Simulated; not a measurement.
A set of 12 reactions (atomization), with CCSD(T)/CBS values in kJ/mol:

```
                                            reaction      ΔE
`[SiH3][CH]1[S][GeH2]1` → C• + Ge• + 6 H• + S• + Si•  3094.6
   `CB(O)[SiH2][SiH3]` → B• + C• + 9 H• + O• + 2 Si•  4853.0
           `CBNC=[Se]` → B• + 2 C• + 6 H• + N• + Se•  4183.0
             `C[SiH2]BN` → B• + C• + 8 H• + N• + Si•  4228.6
           `C=[C](S)[GeH3]` → 2 C• + Ge• + 6 H• + S•  3370.5
           `[SiH3]/C=C/Cl` → 2 C• + Cl• + 5 H• + Si•  3157.6
`[CH3][AlH][C]1(O)BC1` → Al• + B• + 3 C• + 8 H• + O•  5140.5
                      `CBCS` → B• + 2 C• + 7 H• + S•  3994.1
                    `NC=C=O` → 2 C• + 3 H• + N• + O•  2891.0
 `[AlH2-]1[Br+][AlH2-][Br+]1` → 2 Al• + 2 Br• + 4 H•  2113.0
 `[NH2][GaH][BH][SiH3]` → B• + Ga• + 7 H• + N• + Si•  3229.6
      `[AsH2][SiH]1CO1` → As• + C• + 5 H• + O• + Si•  2937.0
```

Computed with an electronic-structure code on PBE0-D4/def2-TZVP structures; ΔE is electronic, products minus reactants. CBS: MP2 limit from def2 TZ/QZ plus the TZ coupled-cluster correction, frozen cores. This one scheme is used for every species, atoms too. Functionals use def2-TZVPP. No spin–orbit coupling; open shells (•) take unrestricted orbitals. Spin–orbit coupling would lower the free atoms: a little for Al, B, C, Cl, O, S, Si; clearly for Br, Ga, Ge, Se. Bonds to As, Br, Ga, Ge, Se are less sure, by a few kJ/mol each and by 10 to 20 or more in all where they break to atoms, as the def2 sets lack core-valence functions. Scalar relativity is left out up to krypton. Each species was taken in one conformer, which may not be the lowest. Close contacts that the SMILES don't draw, and that count in the energies: S···B 2.15 Å in `CBCS`.

**Question.** Give the mean, mean absolute and largest difference (level minus CCSD(T)/CBS, kJ/mol) for: PBE-D4, PBE0-D4, ωB97M-V, B2PLYP, PBE, r2SCAN, PBE0, HF/def2-TZVPP, SCS-MP2/def2-TZVPP, CCSD(T)/def2-TZVPP, MP2/def2-QZVPP, HF/CBS(def2), MP2/CBS(def2), CCSD/CBS(def2). (Estimate.)

**Answer.** Computed: 
| level | mean | mean absolute | largest |
| --- | --- | --- | --- |
| PBE-D4 | 57.4 | 69.6 | 162.2 |
| PBE0-D4 | 4.5 | 28.4 | -63.5 |
| ωB97M-V | 9.3 | 19.2 | 39.2 |
| B2PLYP | -42.0 | 42.0 | -80.7 |
| PBE | 35.6 | 59.5 | 153.1 |
| r2SCAN | 12.0 | 17.2 | 49.3 |
| PBE0 | -14.1 | 32.7 | -84.6 |
| HF/def2-TZVPP | -970.3 | 970.3 | -1378.2 |
| SCS-MP2/def2-TZVPP | -60.3 | 60.3 | -81.6 |
| CCSD(T)/def2-TZVPP | -92.3 | 92.3 | -127.8 |
| MP2/def2-QZVPP | -0.5 | 22.4 | 55.6 |
| HF/CBS(def2) | -965.5 | 965.5 | -1370.7 |
| MP2/CBS(def2) | 37.5 | 37.8 | 95.1 |
| CCSD/CBS(def2) | -53.3 | 53.3 | -80.2 |

The largest T1 diagnostic in the set is 0.018, for Al• (customary mark 0.045).

CCSD(T)/CBS is a level of theory with its own doubt, and the functionals carry their triple-zeta basis error, so these figures describe this set and don't rank the functionals.

Wall times of runs on species here (7 to 14 atoms): PBE-D4/def2-TZVPP single point (12 runs), 1.4 to 5.5 s each; PBE0-D4/def2-TZVPP single point (12 runs), 1.4 to 6.5 s each; wB97M-V/def2-TZVPP single point (12 runs), 5.5 to 22 s each; MP2/def2-QZVPP single point (12 runs), 8.5 to 42 s each; PBE0-D4/def2-TZVP vibrational analysis (7 runs), 47 s to 7.5 min each; CCSD(T)/def2-TZVPP single point (12 runs), 25 s to 10 min each. They ran on 2 to 4 threads of various Arm Neoverse and Intel Xeon processors (where recorded). Some hosts were shared, and the program was a development build.
